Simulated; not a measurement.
Reactions of CH$_{7}$ClOSi$_{2}$, SMILES `[SiH3]O[SiH2]CCl`.

Gas-phase electronic energies from the program, PBE0-D4/def2-TZVP geometries. CBS: MP2 limit from def2 TZ/QZ plus the TZ coupled-cluster correction, frozen cores. This one scheme is used for every species. DFT in def2-TZVPP. Elements past krypton have def2 core potentials. For Ge, In outer-core shells are correlated without core-valence functions, which leaves a few kJ/mol of doubt a bond. Scalar relativity is left out up to krypton. One conformer a species, not always the lowest.

| reaction | MP2/CBS(def2) (kJ/mol) | ωB97X-V (kJ/mol) | ωB97M-V (kJ/mol) | r2SCAN-D4 (kJ/mol) | CCSD(T)/CBS(def2) (kJ/mol) |
| --- | --- | --- | --- | --- | --- |
| `[SiH3]O[SiH2]CCl` + NH₃ → `N[SiH2]CCl` + `O[SiH3]` | 64 | 63 | 62 | 62 | 65 |
| `[SiH3]O[SiH2]CCl` + `[OH][In]([F])[SH]` → `[F][In]([SH])[O][SiH3]` + `O[SiH2]CCl` | 4 | 6 | 6 | 6 | 4 |
| `[SiH3]O[SiH2]CCl` + `NC[SiH3]` → `[SiH3]CN[SiH3]` + `O[SiH2]CCl` | 58 | 59 | 58 | 57 | 59 |
| `[SiH3]O[SiH2]CCl` + `[OH][GeH]([F])[SH]` → `[OH][GeH]([F])[S][SiH3]` + `O[SiH2]CCl` | 38 | 42 | 41 | 38 | 41 |
| `[SiH3]O[SiH2]CCl` + `CCC` → `CC(C)CCl` + `[SiH3]O[SiH3]` | 23 | 25 | 28 | 29 | 25 |

Largest T1 diagnostic: 0.016, for `[OH][In]([F])[SH]`.

Wall times of runs on species here (4 to 14 atoms): PBE0-D4/def2-TZVPP single point (14 runs), 0.46 to 6.5 s each; PBE0-D4/def2-TZVP vibrational analysis (12 runs), 7.5 s to 5 min each. They ran on 2 to 4 threads of various AMD EPYC, Arm Neoverse and Intel Xeon processors (where recorded). Some hosts were shared, and the program was a development build.
